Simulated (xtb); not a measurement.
F3Y (SMILES [F][Y]([F])[F]), singlet, at a GFN2-xTB geometry (such geometries of metal compounds can be far from the true shape).

Here is a job for xtb.
```
$ xtb mol.xyz --gfn 2 --etemp 1000 --json

# file mol.xyz
4

Y      0.06440607    -0.13267464    -0.31224007
F     -1.52788470    -0.68420205     0.52720126
F     -0.08680010     1.74084587    -0.20597742
F      1.33559184    -0.48172038     1.03181646
```

Problem. What HOMO-LUMO gap does GFN2-xTB in xtb give?

Solution. 2.51 eV

Problem. What is the computed total energy (a free energy at this electronic temperature) (GFN2-xTB)?

Solution. -15.602149 Ha
